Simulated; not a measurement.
The seaborgium ion Sg+, configuration [Rn] 5f14 6d3.5 7s1.5 (fractional occupations, a model configuration). Method: Dirac Kohn-Sham, PBEsol, spin-unpolarised, spherical densities, point nucleus; open shells are shared between the two j in proportion to 2j + 1; computed with a radial shooting solver on a logarithmic mesh with Libxc functionals.

Normalised radial functions P(r) = r R(r) (large component), r in bohr:

r,5f5/2
0.002251,0.0000
0.003076,0.0000
0.004235,0.0000
0.005786,0.0001
0.007905,0.0002
0.0108,0.0006
0.01475,0.0017
0.02016,0.0049
0.02754,0.0132
0.03762,0.0342
0.05139,0.0823
0.07021,0.1793
0.09592,0.3414
0.131,0.5411
0.1805,0.6586
0.2465,0.4908
0.3368,-0.0477
0.4601,-0.7424
0.6286,-1.1632
0.8588,-1.0954
1.173,-0.7302
1.603,-0.3610
2.19,-0.1315
2.991,-0.0335
4.087,-0.0053
5.583,-0.0004
7.627,0.0000

5f5/2: eigenvalue -39.558 eV, 1 radial node at r = 0.329 bohr, <r> = 0.853 bohr, 90 % of the charge inside 1.32 bohr.

The run behind this took 0.39 s of wall time on one thread (processor not recorded).
